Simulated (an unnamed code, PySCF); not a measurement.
Lewis adduct: BFH2 (SMILES BF) (first 4 atoms) with NH3 (SMILES N); geometry from B3LYP-D3(BJ)/def2-TZVP, rigid monomers moved along the line of their centres of mass till B1···N5 is 1.52 Å.
(charge 0, multiplicity 1):
```json
[
 {"atom": "B", "x (Å)": "-0.1265", "y (Å)": "-0.3731", "z (Å)": "1.4373"},
 {"atom": "F", "x (Å)": "0.9369", "y (Å)": "0.3792", "z (Å)": "0.9221"},
 {"atom": "H", "x (Å)": "-1.2210", "y (Å)": "0.0935", "z (Å)": "1.2095"},
 {"atom": "H", "x (Å)": "-0.0257", "y (Å)": "-1.5662", "z (Å)": "1.2531"},
 {"atom": "N", "x (Å)": "0.0908", "y (Å)": "-0.1772", "z (Å)": "2.9308"},
 {"atom": "H", "x (Å)": "0.0406", "y (Å)": "0.8063", "z (Å)": "3.1849"},
 {"atom": "H", "x (Å)": "0.9980", "y (Å)": "-0.5328", "z (Å)": "3.2217"},
 {"atom": "H", "x (Å)": "-0.6335", "y (Å)": "-0.6812", "z (Å)": "3.4344"}
]
```

```tsv
level	interaction energy (meV)	minus MP2/CBS(aug-cc-pVDZ, aug-cc-pVTZ) + ΔCCSD(T)/aug-cc-pVDZ	cost
HF/6-31G*	-1160.7	262.5	-
HF/aug-cc-pVTZ	-1219.3	203.8	-
PBE-D3(BJ)/def2-TZVPPD	-1478.3	-55.1	×1
PBE-D4/def2-TZVPPD	-1473.7	-50.6	×1
B3LYP/6-31G*	-1235.9	187.3	-
B3LYP-D3(BJ)/def2-TZVPPD	-1405.2	17.9	×2
PBE0/def2-TZVPPD	-1568.0	-144.9	×2
PBE0-D3(BJ)/def2-TZVPPD	-1612.2	-189.1	×2
wB97X-V/def2-TZVPPD	-1461.0	-37.9	×3
MP2/aug-cc-pVTZ	-1427.8	-4.7	×4
MP2/CBS(aug-cc-pVDZ, aug-cc-pVTZ)	-1482.1	-59.0	-
SCS-MP2/aug-cc-pVTZ	-1323.2	99.9	-
CCSD/aug-cc-pVDZ	-1185.0	238.1	-
MP2/CBS(aug-cc-pVDZ, aug-cc-pVTZ) + ΔCCSD(T)/aug-cc-pVDZ	-1423.1	0.0	×9
```

 The comparison column counts from a level with limits of its own.

The rows run from -1612.2 (PBE0-D3(BJ)/def2-TZVPPD) to -1160.7 meV (HF/6-31G*). The dispersion term adds -44.2 in PBE0-D3(BJ).

Interaction energies are E(AB) − E(A) − E(B) at the monomers' geometry in the complex; basis-set methods are counterpoise corrected.

Cores are frozen in the correlated methods. CBS(a, b) extrapolates the correlation energy as X⁻³ and adds the Hartree–Fock energy of set b. Rows in 6-31G* carry no dispersion term and start afresh at each structure (6-31G* with six Cartesian d functions).

Codes used: unnamed code (Gaussian orbitals); PySCF for 6-31G* rows, the dispersion terms. Each number belongs to the level named beside it.

Costs are rough ratios of core time to PBE/def2-TZVPPD (about 2.9 s over the structures, on one shared machine); a dash marks a level with no comparable run of its own.

The unnamed code is a first-principles code.
